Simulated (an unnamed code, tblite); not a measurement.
Cost and result up the ladder for Zr(C5H4Me)H3 (C₆H₁₀Zr) (17 atoms). Total charge 0; singlet. Geometry: PBE-D4/def2-SVP.

```tsv
atom	x (Å)	y (Å)	z (Å)
Zr1	0.712	1.510	-0.121
C2	-0.190	-0.805	-0.300
C3	0.094	-1.616	-1.530
C4	0.609	-0.758	0.886
C5	-0.012	0.143	1.805
C6	-1.196	0.650	1.199
C7	-1.306	0.068	-0.102
H8	-0.321	-1.135	-2.437
H9	-0.369	-2.623	-1.442
H10	1.182	-1.765	-1.677
H11	1.534	-1.320	1.055
H12	0.373	0.424	2.794
H13	-1.883	1.379	1.644
H14	-2.104	0.254	-0.829
H15	-0.070	1.798	-1.800
H16	2.465	0.853	-0.210
H17	0.482	2.943	1.067
```

The unnamed code on 2 threads of AMD EPYC 7R13 on a shared host and a share (18 GiB) of an NVIDIA H100 80GB HBM3; xTB runs through tblite. Times are rough, summed over both states, and most runs start from the orbitals of an earlier one. PBE0-D4/def2-TZVP serves as the yardstick here, not as an exact answer. The other state is a triplet.

In the def2 sets Zr takes a core potential; there is no spin–orbit coupling. The xTB rows come from tblite. HOMO above LUMO, or a gap near zero within one spin, warns that the state may not be the lowest or that an electron is smeared out.

Run but left out: PBE-D4/def2-TZVP (triplet: an occupied level 0.01 eV above an empty one).

xTB has no spin-polarisation term.

```csv
level,functions,wall time,vertical triplet (eV),difference from PBE0-D4/def2-TZVP (eV),remarks
GFN2-xTB,43,–,2.92,-0.87,–
GFN1-xTB,53,–,2.57,-1.22,–
PBE0-D4/def2-TZVP,286,7.4 s,3.80,0.00,–
r2SCAN-D4/def2-TZVP,286,10 s,3.72,-0.08,gap within one spin near zero (triplet)
```
